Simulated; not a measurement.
Reactions of H₈N₂OSi₂, SMILES `N[SiH2]O[SiH2]N`.

Program: an electronic-structure code. Geometries: PBE0-D4/def2-TZVP. ΔE: electronic, gas phase. CCSD(T)/CBS is the MP2 limit (def2-TZVPP, def2-QZVPP) plus CCSD(T) − MP2 in def2-TZVPP, frozen cores. This one scheme is used for every species. Functionals use def2-TZVPP. Open shells (•) are unrestricted, without spin–orbit coupling. Elements past krypton have def2 core potentials. For Ge, Sb, Sn outer-core shells are correlated without core-valence functions, which leaves a few kJ/mol of doubt a bond. Scalar relativity is left out up to krypton. One conformer a species, not always the lowest.

| reaction | r2SCAN-D4 (kcal/mol) | CCSD(T)/CBS(def2) (kcal/mol) |
| --- | --- | --- |
| `N[SiH2]O[SiH2]N` + `[SiH3][CH2][SbH2]` → `N[SiH2][SbH2]` + `N[SiH2]OC[SiH3]` | 44.3 | 46.9 |
| `N[SiH2]O[SiH2]N` + `[CH3]`• → `N[SiH]O[SiH2]N`• + CH₄ | -14.4 | -12.9 |
| `N[SiH2]O[SiH2]N` + `O[SiH2]N[SiH3]` → `N[SiH2]O[SiH3]` + `N[SiH2]N[SiH2]O` | 0.6 | 0.5 |
| `N[SiH2]O[SiH2]N` + `F[SiH]([SiH3])Cl` → `N[SiH2]O[SiH2][SiH3]` + `N[SiH](F)Cl` | -3.8 | -3.1 |
| `N[SiH2]O[SiH2]N` + `BC[SiH](N)Cl` → `N[SiH2]C[SiH](N)Cl` + `BO[SiH2]N` | -4.1 | -3.8 |
| `N[SiH2]O[SiH2]N` + `O=[C](O)[GeH3]` → `N[SiH2]O[SiH](N)O` + `O=[CH][GeH3]` | -17.6 | -20.2 |
| `N[SiH2]O[SiH2]N` + `C[SiH2]C(=N)N` → `N=C(N)[SiH2]N` + `C[SiH2]O[SiH2]N` | 0.6 | 1.0 |
| `N[SiH2]O[SiH2]N` + `O=[CH][SnH3]` → `N[SiH2][SnH3]` + `N[SiH2]OC=O` | 8.7 | 11.6 |
| `N[SiH2]O[SiH2]N` + `CC(N)O` → `C[SiH2]O[SiH2]N` + `NC(N)O` | 15.9 | 17.4 |
| `N[SiH2]O[SiH2]N` + `C[NH][AlH][F]` → `N[SiH2][NH][AlH][F]` + `CO[SiH2]N` | 15.4 | 15.9 |

Largest T1 diagnostic: 0.016, for `O=[CH][SnH3]`.

Wall-clock times of runs on species here (4 to 15 atoms): PBE0-D4/def2-TZVPP single point (30 runs), 0.25 to 9.5 s each on 2 to 4 threads, plus one NVIDIA H100 GPU for 4 of the runs; PBE0-D4/def2-TZVP vibrational analysis (15 runs), 1.7 s to 3.2 min each on 2 to 4 threads. They ran on various AMD EPYC, Arm Neoverse and Intel Xeon processors (where recorded). Some hosts and some GPUs were shared, so the times are rough. The program was a development build.
